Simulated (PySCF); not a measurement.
C4H6GeO.
Structure used (PBE0-D3(BJ)/def2-SVP), in Å, numbered top down from 1:
```xyz
12
C4H6GeO angstrom
Ge     2.1101    0.0671   -0.0844
C      0.1876    0.0217    0.1063
C     -0.6405    0.1331    1.1924
C     -1.9771    0.0154    0.7029
C     -1.8617   -0.1553   -0.6446
O     -0.5677   -0.1536   -1.0115
H      2.5314    1.2317   -0.9971
H      2.6202   -1.2514   -0.6910
H      2.6952    0.2622    1.3231
H     -0.3269    0.2815    2.2240
H     -2.9010    0.0533    1.2760
H     -2.5879   -0.2866   -1.4431
```

Computed with PySCF at CAM-B3LYP/def2-SVPD, non-relativistic, on one gas-phase PBE0-D3(BJ)/def2-SVP geometry that isn't relaxed in the solvent. The solvent is an IEF-PCM continuum (cavity from Bondi-type radii × 1.2), and excitations are vertical TDDFT with non-equilibrium linear response and a frozen core. The model holds no explicit solvent molecules, cavitation or dispersion. Spin–orbit coupling is left out although an atom past zinc is present.

Gas-phase singlets (H = HOMO, L = LUMO):

| state | E (eV) | λ (nm) | f | leading configurations |
| --- | --- | --- | --- | --- |
| S1 | 5.976 | 207 | 0.317 | H→L 97% |
| S2 | 6.368 | 195 | 0.003 | H→L+1 69%, H→L+2 27% |
| S3 | 6.870 | 180 | 0.001 | H-1→L 57%, H→L+6 31%, H→L+7 9% |
| S4 | 6.923 | 179 | 0.000 | H→L+2 58%, H→L+1 24% |
| S5 | 7.208 | 172 | 0.016 | H→L+3 61%, H→L+4 26% |

What are the lowest 5 singlets in chloroform (ε = 4.711)?

```
state  E (eV)  λ (nm)      f           leading configurations  change by rank (eV)
   S1   5.854     212  0.394                          H→L 97%               -0.122
   S2   6.346     195  0.003             H→L+1 73%, H→L+2 22%               -0.022
   S3   6.881     180  0.001             H-1→L 58%, H→L+6 37%               +0.011
   S4   6.978     178  0.001  H→L+2 62%, H→L+1 20%, H→L+4 11%               +0.055
   S5   7.232     171  0.010             H→L+3 74%, H→L+4 17%               +0.024
```

Give the list for dimethylsulfoxide (ε = 46.83), n² = 2.19.

```csv
state,E (eV),λ (nm),f,leading configurations,change by rank (eV)
S1,5.849,212,0.397,H→L 97%,-0.127
S2,6.338,196,0.004,"H→L+1 74%, H→L+2 20%",-0.030
S3,6.890,180,0.001,"H-1→L 58%, H→L+6 38%",+0.020
S4,7.006,177,0.001,"H→L+2 63%, H→L+1 17%, H→L+4 12%",+0.083
S5,7.244,171,0.007,H→L+3 90%,+0.036
```

The ground-state energy changes by -0.100 eV from gas to dimethylsulfoxide. By how much does the total energy of gas-phase S1 change?

E(S1) = E(S0) + excitation energy, so it changes by -0.100 − 0.127 = -0.227 eV: it is lowered more than the ground state, which is what a red shift means. This is the vertical state, with the slow part of the continuum still set for S0.

How do the frontier levels move from gas to dimethylsulfoxide?

```json
{"orbital": "LUMO+2", "gas (eV)": "1.53", "solvent (eV)": "1.62", "change (eV)": "+0.09"}
{"orbital": "LUMO+1", "gas (eV)": "1.01", "solvent (eV)": "1.05", "change (eV)": "+0.04"}
{"orbital": "LUMO", "gas (eV)": "0.88", "solvent (eV)": "0.89", "change (eV)": "+0.01"}
{"orbital": "HOMO", "gas (eV)": "-7.99", "solvent (eV)": "-7.98", "change (eV)": "+0.01"}
{"orbital": "HOMO-1", "gas (eV)": "-9.53", "solvent (eV)": "-9.55", "change (eV)": "-0.02"}
{"orbital": "HOMO-2", "gas (eV)": "-10.95", "solvent (eV)": "-10.91", "change (eV)": "+0.04"}
{"orbital": "HOMO-3", "gas (eV)": "-11.09", "solvent (eV)": "-11.01", "change (eV)": "+0.08"}
```

The HOMO–LUMO gap goes from 8.87 to 8.88 eV.

Timing: 3 timed runs behind this (TDDFT CAM-B3LYP/def2-SVPD; inputs of 12 atoms) needed 45 to 63 s of wall time each, on one thread (processor not recorded).
